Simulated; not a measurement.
Reactions of `C[SiH](O)C=O`.

Calculated with an electronic-structure code (gas phase, PBE0-D4/def2-TZVP geometries, no zero-point term in ΔE). CCSD(T)/CBS is the MP2 limit (def2-TZVPP, def2-QZVPP) plus CCSD(T) − MP2 in def2-TZVPP, frozen cores. This one scheme is used for every species. Functionals use def2-TZVPP. B3LYP here is the variant with VWN-RPA as its local correlation; programs differ in this. Each species was taken in one conformer, which may not be the lowest.

```
                                                           reaction  CCSD/CBS(def2) (eV)  ωB97X-V (eV)  B3LYP-D4 (eV)  CCSD(T)/CBS(def2) (eV)
                                     `C[SiH](O)C=O` → `O=CC[SiH2]O`                -0.06         -0.09          -0.07                   -0.06
                           `C[SiH](O)C=O` → acetaldehyde + `O[SiH]`                 1.94          2.03           1.88                    1.97
                           `C[SiH](O)C=O` + H₂ → `C[SiH2]O` + `C=O`                -0.31         -0.26          -0.24                   -0.25
                           `C[SiH](O)C=O` + H₂ → `C[SiH2]C=O` + H₂O                 0.79          0.83           0.84                    0.82
  `C[SiH](O)C=O` + `O[Si](O)(F)F` → `C[SiH](O)[Si](O)(F)F` + `O=CO`                 0.95          0.72           0.72                    0.91
                                     `C[SiH](O)C=O` → `O=COC[SiH3]`                 1.63          1.42           1.45                    1.59
                        `C[SiH](O)C=O` + H₂O → `C[SiH](O)O` + `C=O`                -1.29         -1.27          -1.26                   -1.25
                                   `C[SiH](O)C=O` → `C=C(O)[SiH2]O`                 0.45          0.51           0.46                    0.45
                        `C[SiH](O)C=O` + H₂O → `O=C[SiH](O)O` + CH₄                -1.13         -1.14          -1.16                   -1.11
`C[SiH](O)C=O` + `O[SiH2]OC(O)F` → `C[SiH](O)O[SiH2]O` + `O=CC(O)F`                -1.71         -1.62          -1.65                   -1.69
```

Largest T1 diagnostic: 0.016, for `O=CO`.

Wall times of runs on species here (2 to 14 atoms): PBE0-D4/def2-TZVPP single point (20 runs), 0.05 to 4.2 s each on 2 to 4 threads, plus one NVIDIA H100 GPU for 2 of the runs; wB97X-V/def2-TZVPP single point (20 runs), 0.15 to 9.5 s each on 2 to 4 threads, plus one NVIDIA H100 GPU for 2 of the runs; PBE0-D4/def2-TZVP relaxation (20 runs), 0.15 s to 2.1 min each on 2 to 4 threads, plus one NVIDIA H100 GPU for 2 of the runs; PBE0-D4/def2-TZVP vibrational analysis (15 runs), 0.15 s to 2.4 min each on 2 to 4 threads. They ran on various AMD EPYC and Arm Neoverse processors (where recorded). Some hosts and some GPUs were shared, and the program was a development build.
